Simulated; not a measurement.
Molecule: CW (charge 0, triplet). The spin state was set by rule; other spins were not relaxed. SMILES: [W][C]
Geometry: optimised at B3LYP-D3(BJ)/def2-TZVP.

Parts of the frozen-core correlation energy in def2-SVP (hartree). Frozen orbitals: 5; correlated occupied orbitals by spin: 6 and 4; virtual: 35 and 37. Open shells are spin-unrestricted. The HF reference is a local minimum, not the lowest solution: another lies at -104.03795 hartree, but its CCSD(T) energy is higher. The reference used is strongly spin-contaminated (a pure triplet has <S^2> = 2), so the parts belong to this reference only. No spin-orbit coupling. Past Kr the def2 sets carry scalar-relativistic core potentials.

```csv
term,value
reference (HF),-104.01331
MP2 opposite-spin,…
MP2 same-spin,…
CCSD correlation,-0.26046
(T),…
CCSDT minus CCSD(T),-0.00223
T1 diagnostic,0.115
largest doubles amplitude,0.093
<S^2> of the reference,3.017
```

Question: Some entries are withheld; supply them.

Answer: 
- MP2 opposite-spin, value: -0.14026
- MP2 same-spin, value: -0.08118
- (T), value: -0.01535
